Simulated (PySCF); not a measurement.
A GIAO shielding run with PySCF (density fitting, non-relativistic, gas phase) on SMILES ClC[C@H]1BCCCC1, C₆H₁₂BCl:

```
$ OMP_NUM_THREADS=1 python probes_run.py task.json out

{"job": {"kind": "nmr", "xc": "B97-2", "basis": "pcSseg-1", "pop": false}, "charge": 0, "multiplicity": 1}
Cl     3.421096     0.126240     1.156108
C      2.368885     0.064483    -0.304491
C      0.915446     0.347654     0.000821
B      0.034193     0.656629    -1.261694
C     -1.516953     0.491814    -1.171453
C     -2.010878    -0.472765    -0.091448
C     -1.211518    -0.351454     1.201934
C      0.274466    -0.621598     0.996677
H      2.501480    -0.941385    -0.729163
H      2.780494     0.795415    -1.012881
H      0.876786     1.371354     0.450870
H      0.545836     1.147877    -2.248466
H     -1.972770     0.294206    -2.155872
H     -1.846514     1.528594    -0.932895
H     -3.084271    -0.321202     0.109513
H     -1.920139    -1.508596    -0.464715
H     -1.612233    -1.046291     1.957439
H     -1.343234     0.662952     1.622872
H      0.406170    -1.653857     0.621863
H      0.813070    -0.579706     1.956603
```

Hardware: 1 thread of an Arm Neoverse N1, shared host. The job also computes ring-centre shieldings.

Problem. How large is the calculation?

Solution. 70 electrons, 203 basis functions and 1067 auxiliary functions.

Problem. How long does it take, and how much memory does it need?

Solution. 62 s of wall time, with 12 SCF cycles and 4 response iterations; peak memory 0.95 GiB. Times on a shared host scatter by some tens of per cent.

Problem. And these other runs on the same molecule and hardware: GIAO shielding at PBE0/pcSseg-1?

Solution. PBE0/pcSseg-1: 203 functions, 64 s.
